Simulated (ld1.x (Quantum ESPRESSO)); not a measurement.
**PBE PAW dataset for O, scalar-relativistic all-electron reference.**

ld1.x (Quantum ESPRESSO) 7.5 was run on this input:

```
&input
   title='O', zed=8., rel=1, dft='PBE', iswitch=3,
   config='[He] 2s2 2p2',
   nld=2, rlderiv=2.30, eminld=-6.0, emaxld=5.0, deld=0.02
 /
 &inputp
   pseudotype=3, lpaw=.true., tm=.true., lloc=-1, rcloc=0.45,
   nlcc=.true., new_core_ps=.true., rcore=0.20,
   which_augfun='BESSEL', rmatch_augfun=0.30,
   file_pseudopw='O.UPF', file_wfcaegen='ae.wfc', file_wfcncgen='nc.wfc', file_beta='beta', file_chi='chi', file_wfcusgen='us.wfc'
 /
4
2S  1  0   2.00   0.00  0.30  0.35  0.0
2S  1  0   0.00  -1.25  0.30  0.35  0.0
2P  2  1   2.00   0.00  1.75  2.10  0.0
2P  2  1   0.00  -2.85  1.75  2.10  0.0
 &test
   configts(1)='2s2 2p2'
 /
```

Command:

```bash
ld1.x < O.in > O.out
```

The program printed (shortened: banner, matrices, multipoles, cross overlaps and the repeated all-electron block are left out):

```
[... start of the log left out ...]

     Ekin =     146.232221 Ry,      73.116110 Ha,    1989.590719 eV
     Encl =    -331.493115 Ry,    -165.746557 Ha,   -4510.193594 eV
     Eh   =      53.501195 Ry,      26.750598 Ha,     727.920846 eV
     Exc  =     -14.568264 Ry,      -7.284132 Ha,    -198.211326 eV

     normalization and overlap integrals

     s(1S/1S) =  1.000000  <r> =   0.1993  <r2> =    0.0537  r(max) =   0.1298
     s(2S/2S) =  1.000000  <r> =   1.0288  <r2> =    1.2585  r(max) =   0.8357
     s(2P/2P) =  1.000000  <r> =   1.0021  <r2> =    1.2538  r(max) =   0.7468

     ------------------------ End of All-electron run ------------------------

     --------------------- Generating PAW atomic setup --------------------

      Generating local potential from pseudized AE potential:
      Matching radius rcloc =   0.4500

      Local pseudo, rcloc= 0.447 Estimated cut-off energy=   114.60 Ry

      Computing core charge for nlcc:

       r > 0.20 : true rho core
      Core charge pseudized with two Bessel functions
      Integrated core pseudo-charge :   1.87
      Wfc-us  2S rcutus= 0.348  Estimated cut-off energy=   878.58 Ry
      Wfc-us  2S rcutus= 0.348  Estimated cut-off energy=   889.52 Ry
      l=   0 integral=    0.000005302 r(ikk)     0.476188478

 %%%%%%%%%%%%%%%%%%%%%%%%%%%%%%%%%%%%%%%%%%%%%%%%%%%%%%%%%%%%%%%%%%%%%%%%%%%%%%
     Error in routine compute_chi (1):
     chi too large beyond r_c
 %%%%%%%%%%%%%%%%%%%%%%%%%%%%%%%%%%%%%%%%%%%%%%%%%%%%%%%%%%%%%%%%%%%%%%%%%%%%%%

     stopping ...
```

The run stopped because the function χ = (ε − T − V_loc)φ does not vanish beyond the cutoff radius.

The run took about 0.71 s on one core of a shared server CPU.
